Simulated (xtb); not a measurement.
Someone meant to run xtb 6.7.1 with GFN2-xTB on C2H6N, doublet, at a GFN2-xTB geometry.

xtb was given this input:
```
$ xtb mol.xyz --gfn 2 --chrg 0 --uhf 1 --json

# file mol.xyz
9

C    -0.10972354   -0.15634997    1.26440068
N     0.10982201    0.48479466    0.05186353
C    -0.00538562   -0.28027714   -1.16365005
H     0.06635704    0.43135103    2.14529827
H    -0.90801326   -0.87495642    1.27945416
H     0.47039098    0.76310657    0.05748756
H     0.81807734   -0.99357777   -1.30516267
H    -0.02617055    0.40042004   -2.01496601
H    -0.93943611   -0.84030228   -1.13653354
```

It wrote (shortened):

```
   ID    Z sym.   atoms
    1    6 C      1, 3
    2    7 N      2
    3    1 H      4-9

           -------------------------------------------------
          |                Calculation Setup                |
           -------------------------------------------------

           -------------------------------------------------
          |                 G F N 2 - x T B                 |
           -------------------------------------------------

          ...................................................
          :                      SETUP                      :
          :.................................................:
          :  # basis functions                  18          :
          :  # atomic orbitals                  18          :
          :  # shells                           12          :
          :  # electrons                        19          :
          :  max. iterations                   250          :
          :  Hamiltonian                  GFN2-xTB          :
          :  restarted?                      false          :
          :  GBSA solvation                  false          :
          :  PC potential                    false          :
          :  electronic temp.          300.0000000     K    :
          :  accuracy                    1.0000000          :
          :  -> integral cutoff          0.2500000E+02      :
          :  -> integral neglect         0.1000000E-07      :
          :  -> SCF convergence          0.1000000E-05 Eh   :
          :  -> wf. convergence          0.1000000E-03 e    :
          :  Broyden damping             0.4000000          :
          :  net charge                          0          :
          :  unpaired electrons                  1          :
          ...................................................

 iter      E             dE          RMSdq      gap      omega  full diag
   1    -10.1449475 -0.101449E+02  0.562E+00    8.67       0.0  T
   2    -10.3183513 -0.173404E+00  0.337E+00    7.76       1.0  T
   3    -10.3446896 -0.263383E-01  0.178E+00    8.61       1.0  T
   4    -10.3455279 -0.838323E-03  0.446E-01    8.82       1.0  T
   5    -10.3456714 -0.143491E-03  0.145E-01    8.72       1.0  T
   6    -10.3457649 -0.935248E-04  0.336E-02    8.75       1.0  T
   7    -10.3457650 -0.615777E-07  0.604E-03    8.75       5.5  T
   8    -10.3457651 -0.147725E-06  0.138E-03    8.75      24.2  T
   9    -10.3457651 -0.277279E-09  0.288E-04    8.75     115.6  T
[...]
         :: total energy              -8.786530160095 Eh    ::
[...]
     2   7 N        2.680    -0.228    25.988     7.571
     3   6 C        3.721    -0.043    21.452     6.615
     4   1 H        0.926     0.012     2.859     2.644
     5   1 H        0.926     0.011     2.874     2.651
     6   1 H        0.958     0.244     0.898     1.481
     7   1 H        0.923     0.035     2.519     2.482
     8   1 H        0.925     0.042     2.429     2.437
     9   1 H        0.925     0.051     2.313     2.378

 Mol. C6AA /au·bohr⁶  :        589.126916
 Mol. C8AA /au·bohr⁸  :      12096.118433
 Mol. α(0) /au        :         37.403797

Wiberg/Mayer (AO) data.
largest (>0.10) Wiberg bond orders for each atom

 ---------------------------------------------------------------------------
     #   Z sym  total        # sym  WBO       # sym  WBO       # sym  WBO
 ---------------------------------------------------------------------------
     1   6 C    3.357 --     2 N    1.338     5 H    0.986     4 H    0.981
     2   7 N    3.296 --     1 C    1.338     3 C    1.014     6 H    0.917
     3   6 C    3.982 --     2 N    1.014     9 H    0.984     8 H    0.983
                             7 H    0.970
     4   1 H    1.000 --     1 C    0.981
     5   1 H    1.000 --     1 C    0.986
     6   1 H    0.940 --     2 N    0.917
     7   1 H    0.999 --     3 C    0.970
     8   1 H    0.998 --     3 C    0.983
     9   1 H    0.997 --     3 C    0.984
 ---------------------------------------------------------------------------

Topologies differ in total number of bonds
Writing topology from bond orders to xtbtopo.mol

molecular dipole:
                 x           y           z       tot (Debye)
 q only:        0.140       0.079      -0.474
   full:        0.164       0.113      -0.500       1.368
molecular quadrupole (traceless):
                xx          xy          yy          xz          yz          zz
 q only:       -0.049       0.501       0.180       0.161       0.397      -0.131
  q+dip:        0.466       0.922       0.011      -0.262       0.692      -0.477
   full:        0.199       1.052      -0.010      -0.271       0.782      -0.189

           -------------------------------------------------
          | TOTAL ENERGY               -8.786530160095 Eh   |
          | GRADIENT NORM               7.856978756677 Eh/α |
          | HOMO-LUMO GAP               8.753094075315 eV   |
           -------------------------------------------------

normal termination of xtb
```

Task: Why isn't this the intended calculation, and what should change?

Result: Atom 6 was placed far too close to atom 2. The run ends without an error, but with the wrong result: -8.78653 Eh against -10.17275 Eh for the correct input (869.9 kcal/mol). Signs: gap 8.75 eV in place of 8.28 eV; gradient norm 7.857 Eh/bohr in place of 0.000 Eh/bohr. Mend: move it back to a bonding distance.
```diff
-H     0.47039098    0.76310657    0.05748756
+H      0.91108639     1.10326556     0.06436137
```
